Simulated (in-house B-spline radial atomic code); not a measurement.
**Sg IX (Sg8+): [Rn] 5f12**

Method: Dirac-Kohn-Sham CAM-B3LYP, spherical fractional occupations, Fermi nucleus of rms radius 5.96664 fm. Calculated with a radial B-spline atomic code at the basis-set limit.

Z_r = [3n² - l(l+1)]/(2<r>); Z_e = n√(-2ε); the last column is Slater's effective charge. Values are occupation-weighted means over j. An effective charge above Z reflects the relativistic contraction of the inner shells.

| shell | electrons | ε (eV) | <r> (bohr) | Z_r | Z_e | Slater |
| --- | --- | --- | --- | --- | --- | --- |
| 1s | 2 | -165430 | 0.01088 | 137.87 | 110.27 | 105.70 |
| 2s | 2 | -32875 | 0.0447 | 134.23 | 98.31 | 101.85 |
| 2p | 6 | -26613 | 0.04346 | 115.05 | 88.45 | 101.85 |
| 3s | 2 | -8772.1 | 0.1176 | 114.83 | 76.17 | 94.75 |
| 3p | 6 | -7050.9 | 0.1239 | 100.87 | 68.29 | 94.75 |
| 3d | 10 | -5504 | 0.1159 | 90.57 | 60.34 | 84.85 |
| 4s | 2 | -2517.4 | 0.2528 | 94.95 | 54.41 | 78.25 |
| 4p | 6 | -1947.4 | 0.276 | 83.34 | 47.85 | 78.25 |
| 4d | 10 | -1378.7 | 0.2886 | 72.76 | 40.27 | 66.85 |
| 4f | 14 | -884.23 | 0.2766 | 65.09 | 32.25 | 55.45 |
| 5s | 2 | -705.13 | 0.5065 | 74.04 | 36.00 | 48.35 |
| 5p | 6 | -514.77 | 0.5724 | 63.77 | 30.76 | 48.35 |
| 5d | 10 | -316.43 | 0.6584 | 52.40 | 24.11 | 34.85 |
| 6s | 2 | -205 | 1.049 | 51.47 | 23.29 | 18.05 |
| 6p | 6 | -151.69 | 1.246 | 42.53 | 20.03 | 18.05 |
| 5f | 12 | -146.11 | 0.8188 | 38.47 | 16.38 | 24.15 |

The least bound orbital is 6p3/2 at -141.5 eV, and it is also the most diffuse (<r> = 1.309 bohr).

Spin-orbit splittings of the orbital energies (j = l + 1/2 above j = l - 1/2 when positive): 2p 7973 eV, 3p 1906 eV, 3d 347.1 eV, 4p 532 eV, 4d 90.78 eV, 4f 26 eV, 5p 145.7 eV, 5d 21.49 eV, 6p 30.68 eV, 5f 4.066 eV.

For the 1s electron the small component carries 17.9 % of the norm, the zero-frequency Breit interaction raises the level by 853.1 eV, self-energy by 644.4 eV, and vacuum polarisation lowers it by 203.3 eV.

The density falls to 0.001 bohr⁻³ at 2.65 bohr; Σ<r²> = 33.114 bohr² gives, by the non-relativistic formula and without the paramagnetism of open shells, a Langevin diamagnetic susceptibility of -26.23×10⁻⁶ cm³/mol.

Caution: exact exchange at fractional occupations of open shells leaves self-interaction of up to several eV.

Run time: the calculation behind this took 7.8 s of wall time on one thread (processor not recorded).
